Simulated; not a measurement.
Ligand exchange: Y(CH3)2(OH) + SiH(OH)3 → Y(CH3)(OH)2 + SiH(CH3)(OH)2

Species: Y(CH3)2(OH), singlet; SiH(OH)3, singlet; Y(CH3)(OH)2, singlet; SiH(CH3)(OH)2, singlet. The partners trade CH3 for OH: Y–CH3 and Si–OH bonds give way to Y–OH and Si–CH3.

Shapes, held fixed at every level: PBE0-D4/def2-TZVP. Flexible molecules stand in one conformer, not always the lowest. Programs: an electronic-structure code. Electronic energies: no zero-point or thermal term.

```
             level                   kind  ΔE (kJ/mol)  less CCSD(T)/def2-TZVPP core time (sum over the molecules)
       HF/def2-SVP           Hartree–Fock       -110.2                    -21.3                                  –
  SPW92/def2-TZVPP                    LDA        -87.6                     +1.3                               14 s
 PBE-D4/def2-TZVPP                    GGA        -92.1                     -3.2                               28 s
PBE0-D4/def2-TZVPP          global hybrid        -89.8                     -0.9                               28 s
 B2PLYP/def2-TZVPP          double hybrid        -92.1                     -3.2                               55 s
    MP2/def2-TZVPP    perturbation theory        -92.9                     -4.0                                  –
  CCSD(T)/def2-SVP  coupled cluster or CI       -123.0                    -34.1                               63 s
CCSD(T)/def2-TZVPP  coupled cluster or CI        -88.9                      0.0                             22 min
```

The highest level, CCSD(T)/def2-TZVPP, gives ΔE = -88.9 kJ/mol; the levels span -123.0 to -87.6. The column of differences is taken from that level and isn't an error. No measured value is set beside it here. For atoms past krypton def2 sets carry core potentials with scalar relativity. Outer-core shells of Y are correlated, in sets that cover them unevenly. Core time is wall time times threads, on shared x86 and Arm servers, and rough.

Time and hardware: 27 timed runs behind this (inputs of 8 to 11 atoms) took 0.9 s to 2.8 min of wall time each (median 3 s), on 2 to 4 threads of Arm Neoverse V1 (where recorded). Among them: PBE-D4/def2-TZVPP single point (4 runs, 8 to 11 atoms), 2 to 2.5 s each; PBE0-D4/def2-TZVPP single point (4 runs, 8 to 11 atoms), 1.9 to 2.9 s each; PBE0-D4/def2-TZVP vibrational analysis (3 runs, 8 to 10 atoms), 81 s to 1.9 min each; CCSD(T)/def2-TZVPP single point (4 runs, 8 to 11 atoms), 39 s to 2.8 min each. This isn't a like-for-like benchmark. Some hosts were shared, so the times are rough. The program was a development build.
